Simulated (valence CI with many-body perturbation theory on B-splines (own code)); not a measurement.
# Which ion has this spectrum?

A relativistic CI+MBPT calculation for an atom or ion with 51 electrons gives these levels (cm⁻¹):

| J | Parity | E | g |
| --- | --- | --- | --- |
| 5/2 | odd | 0 | 0.76 |
| 7/2 | odd | 168006 | 0.97 |
| 5/2 | odd | 180600 | 0.91 |
| 3/2 | odd | 188308 | 0.84 |
| 1/2 | odd | 205276 | -0.06 |
| 15/2 | odd | 213047 | 0.99 |
| 9/2 | odd | 219660 | 1.00 |
| 11/2 | odd | 232664 | 1.00 |
| 13/2 | odd | 238446 | 0.99 |
| 7/2 | odd | 251787 | 1.06 |
| 9/2 | odd | 275353 | 1.07 |
| 5/2 | odd | 293248 | 1.24 |
| 11/2 | odd | 303969 | 1.10 |
| 3/2 | odd | 314543 | 1.49 |

The energies are calculated, and their last digits are not significant.

Task: Which is it?
A. No51+
B. Fm49+
C. Lr52+
D. Rf53+

Result: A. No51+, ground level (4f5/2^5) J=5/2.

The run behind this needed 7 min of wall time on one thread of Intel Xeon at 2.3 GHz. The host was shared with other jobs, which can slow a run.
